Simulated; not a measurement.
The numbers below are computed, except where a source is named.
All-electron atom: the nickel ion Ni+ in [Ar] 3d9 (the NIST ground configuration). Code: a radial shooting solver on a logarithmic mesh with Libxc functionals. Model: non-relativistic Kohn-Sham, OLYP, spin-unpolarised, spherical densities, point nucleus.

Local quantities along the radius. ELF = 1/(1 + alpha^2) is the electron localisation function; alpha = (tau - tau_W)/tau_unif compares the Pauli kinetic energy density with that of the uniform gas.

| r (bohr) | ELF | alpha |
|---|---|---|
| 0.004779 | 1.000 | 0.01870 |
| 0.005475 | 1.000 | 0.01971 |
| 0.006323 | 1.000 | 0.02101 |
| 0.007303 | 0.999 | 0.02263 |
| 0.008367 | 0.999 | 0.02454 |
| 0.009662 | 0.999 | 0.02708 |
| 0.01107 | 0.999 | 0.03015 |
| 0.01278 | 0.999 | 0.03436 |
| 0.01465 | 0.998 | 0.03961 |
| 0.01692 | 0.998 | 0.04712 |
| 0.01938 | 0.997 | 0.05688 |
| 0.02238 | 0.995 | 0.07150 |
| 0.02585 | 0.991 | 0.09299 |
| 0.02961 | 0.985 | 0.1234 |
| 0.0342 | 0.971 | 0.1731 |
| 0.03918 | 0.942 | 0.2472 |
| 0.04525 | 0.878 | 0.3732 |
| 0.05184 | 0.760 | 0.5618 |
| 0.05987 | 0.576 | 0.8586 |
| 0.0686 | 0.406 | 1.211 |
| 0.07922 | 0.300 | 1.527 |
| 0.09149 | 0.287 | 1.577 |
| 0.1048 | 0.355 | 1.347 |
| 0.1211 | 0.500 | 0.9991 |
| 0.1387 | 0.650 | 0.7331 |
| 0.1602 | 0.761 | 0.5608 |
| 0.1835 | 0.808 | 0.4868 |
| 0.2119 | 0.804 | 0.4939 |
| 0.2428 | 0.729 | 0.6092 |
| 0.2804 | 0.531 | 0.9403 |
| 0.3238 | 0.290 | 1.566 |
| 0.371 | 0.193 | 2.043 |
| 0.4285 | 0.249 | 1.736 |
| 0.4909 | 0.437 | 1.135 |
| 0.5669 | 0.645 | 0.7426 |
| 0.6495 | 0.744 | 0.5865 |
| 0.7501 | 0.771 | 0.5442 |
| 0.8594 | 0.749 | 0.5787 |
| 0.9925 | 0.678 | 0.6894 |
| 1.146 | 0.555 | 0.8953 |
| 1.313 | 0.407 | 1.206 |
| 1.517 | 0.261 | 1.683 |
| 1.738 | 0.162 | 2.276 |
| 2.007 | 0.097 | 3.048 |
| 2.299 | 0.060 | 3.957 |
| 2.655 | 0.035 | 5.276 |
| 3.042 | 0.019 | 7.165 |
| 3.513 | 0.009 | 10.49 |
| 4.057 | 0.004 | 16.62 |
| 4.648 | 0.001 | 28.27 |
| 5.368 | 0.000 | 56.28 |
| 6.15 | 0.000 | 123.8 |
| 7.103 | 0.000 | 336.7 |

On this mesh the ELF has minima near r = 0.091, 0.37 bohr, which separate the shells, and maxima near 0.18 (0.81), 0.75 (0.77).

Self-consistent cycle (total energy in hartree, residual of the potential): 1: -1505.461814, 4e+00; 2: -1507.834518, 2e+00; 3: -1508.341959, 7e-01; 4: -1508.101271, 1e+00; 5: -1508.384132, 4e-01; 6: -1508.438607, 1e-02; 7: -1508.437928, 5e-02; 8: -1508.438644, 1e-03; 9: -1508.438644, 1e-03; 10: -1508.438645, 1e-04; 11: -1508.438645, 2e-05; 12: -1508.438645, 3e-07; 13: -1508.438645, 2e-07; 14: -1508.438645, 5e-08; 15: -1508.438645, 3e-09.

The calculation behind this needed 0.09 s of wall time on one thread (processor not recorded).
